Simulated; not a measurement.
Ba XXXI, configuration [Ne] 3s1 3p6 3d9 (not the ground configuration). Method: scalar-relativistic Kohn-Sham, SCAN, spin-polarised, spherical densities, finite nucleus; open shells are filled with parallel spins first (spin-orbit coupling, left out, can overturn this in heavy ions); meta-GGA in the generalised Kohn-Sham scheme; Fermi nuclear charge, rms radius 4.8378 fm; computed with a radial shooting solver on a logarithmic mesh with Libxc functionals.

Radial electron density D(r) = 4 pi r^2 rho(r):

```
   r/bohr * D(r) (the largest magnitude, 92.5, reaches the edge; | marks zero)
 0.001845 |   *
 0.002081 |    *
 0.002365 |     *
 0.002666 |      *
 0.003006 |       *
 0.003389 |         *
 0.003821 |           *
 0.004309 |             *
 0.004858 |               *
 0.005477 |                  *
 0.006176 |                     *
 0.006963 |                        *
 0.007851 |                           *
 0.008852 |                               *
 0.009981 |                                  *
  0.01125 |                                     *
  0.01269 |                                       *
  0.01431 |                                         *
  0.01626 |                                          *
  0.01833 |                                          *
  0.02067 |                                          *
   0.0233 |                                         *
  0.02628 |                                       *
  0.02963 |                                      *
   0.0334 |                                     *
  0.03766 |                                     *
  0.04246 |                                       *
  0.04788 |                                         *
  0.05398 |                                             *
  0.06086 |                                                 *
  0.06862 |                                                    *
  0.07737 |                                                      *
  0.08724 |                                                     *
  0.09836 |                                                  *
   0.1118 |                                             *
    0.126 |                                        *
   0.1421 |                                     *
   0.1602 |                                    *
   0.1807 |                                      *
   0.2037 |                                       *
   0.2297 |                                        *
    0.259 |                                      *
    0.292 |                                 *
   0.3292 |                         *
   0.3712 |                 *
   0.4185 |         *
   0.4718 |    *
    0.532 | *
   0.5998 |*
   0.6763 *
   0.7686 *
   0.8667 *
   0.9771 *
    1.102 *
```

D(r) has 3 maxima, at r = 0.0180, 0.0793, 0.224 bohr, and minima at 0.0350, 0.158 bohr, inside which lie 1.98, 11.42 electrons.

Time and hardware: the run behind this took 0.18 s of wall time on one thread (processor not recorded).
